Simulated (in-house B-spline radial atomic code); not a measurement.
## RPA and G0W0 on BLYP: Th V (Th4+)

Configuration [Xe] 4f14 5d10 6s2 6p6, mean-field start BLYP. Computed with an all-electron radial atomic-structure program (B-spline basis): all electrons, scalar-relativistic (spin-free one-electron X2C), finite nucleus, each spin shell either full or empty, empty states to l = 9 with an (l + 1/2)⁻⁴ tail; G0W0 by contour deformation at full frequency.

Without the two-electron picture change, the correlation of inner shells comes somewhat too large for so heavy an element.

Spin-orbit coupling, left out, splits p levels strongly here.

Command:
```bash
python run_gw.py task.json out
```
Settings (radii: box in bohr, nucleus in fm):
```
Z                        90
electrons                86
configuration            [Xe] 4f14 5d10 6s2 6p6
hamiltonian              x2c
method                   b88,lyp
lmax                     9
rms_radius               5.7848
spin_polarised           False
box_radius               11.96
intervals                67
```

Cost of the run: 10 s on 1 thread of Arm Neoverse N1 (shared host).

Energies (hartree):

```json
{"term": "mean-field total", "value": "-26454.94239"}
{"term": "Hartree-Fock functional on these orbitals", "value": "-26446.22775"}
{"term": "direct second order", "value": "-8.8983"}
{"term": "second-order exchange", "value": "2.186"}
{"term": "SOSEX correction", "value": "2.0687"}
```

Q: What is the RPA correlation energy, and what remains with SOSEX?

A: RPA gives -7.8773 hartree (-2.49 eV per electron); RPA + SOSEX gives -5.8087, and the second-order doubles -6.7123 hartree (no singles). RPA lacks exchange-type terms and so overcorrelates at short range.

Quasi-particle levels (eV):

| level | occupied | mean field | Σx - vxc | Σc | QP weight | G0W0 |
| --- | --- | --- | --- | --- | --- | --- |
| 6p | yes | -54.94 | -5.67 | ? | ? | ? |
| 5d | yes | -123.35 | -13.05 | 2.14 | 0.854 | -134.26 |
| 5f | no | -35.72 | 10.84 | -4.56 | 0.924 | -29.442 |

G0W0 = mean field + (Σx - vxc) + Σc, with Σc (partial-wave tail included) taken at the quasi-particle energy. Only the outer levels were computed. Levels of low weight are left out.

Q: Where does G0W0 put 6p?

A: At -61.44 eV, with Σc = -0.83 eV and a quasi-particle weight of 0.929. The tabulated removal energy is 58 ± 1.9 eV (NIST, tabulated theory); the calculation leaves out spin-orbit coupling, Breit and QED terms, and what these don't explain is the method's own error.
